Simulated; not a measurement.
The numbers below are computed, except where a source is named.
Ionisation of Db, [Rn] 5f14 6d3 7s2, to Db+, [Rn] 5f14 6d2 7s2, under several functionals. Dirac Kohn-Sham, spin-unpolarised, spherical densities, finite nucleus; open shells fill j = l - 1/2 first; a radial shooting solver on a logarithmic mesh with Libxc functionals.

| functional | E(Db) (hartree) | Exc (hartree) | IE (eV) | -e(HOMO) (eV) | <r> HOMO (bohr) | IE error (eV) |
|---|---|---|---|---|---|---|
| PBE | -39719.2598 | -617.2147 | 7.053 | 3.213 | 2.467 | +0.253 |
| SOGGA | -39709.3230 | -607.1930 | 7.006 | 3.157 | 2.460 | +0.206 |
| B86b exchange with PBE correlation | -39721.5301 | -619.5059 | 7.071 | 3.228 | 2.466 | +0.271 |
| exchange-only PBE | -39712.4889 | -610.3668 | 6.184 | 2.456 | 2.534 | -0.616 |
| Wu-Cohen GGA | -39716.9737 | -614.9131 | 7.115 | 3.250 | 2.456 | +0.315 |
| XLYP | -39722.5890 | -620.5587 | 6.956 | 3.115 | 2.479 | +0.156 |
| LDA (Slater exchange, VWN5 correlation) | -39700.2657 | -598.0616 | 7.319 | 3.433 | 2.449 | +0.519 |
| revPBE | -39719.9982 | -617.9605 | 6.986 | 3.154 | 2.469 | +0.186 |
| LDA (Slater exchange, Perdew-Zunger correlation) | -39700.2396 | -598.0353 | 7.320 | 3.435 | 2.450 | +0.520 |

NIST Atomic Spectra Database: 6.8 eV (theoretical). Closest: XLYP. The Delta-SCF values span 1.14 eV, the total energies 22.35 hartree. The highest occupied level is 6d3/2. Spin polarisation and multiplet splitting are left out, so open shells lie too high by an amount that depends on their filling.

Beside tabulated values, note that spin-unpolarised runs miss the spin-polarisation part of the exchange energy of open shells.

Timing: 18 timed runs behind this needed 0.19 to 0.21 s of wall time each (median 0.2 s), on one thread of Arm Neoverse V2. The hosts were shared, so the times are rough.
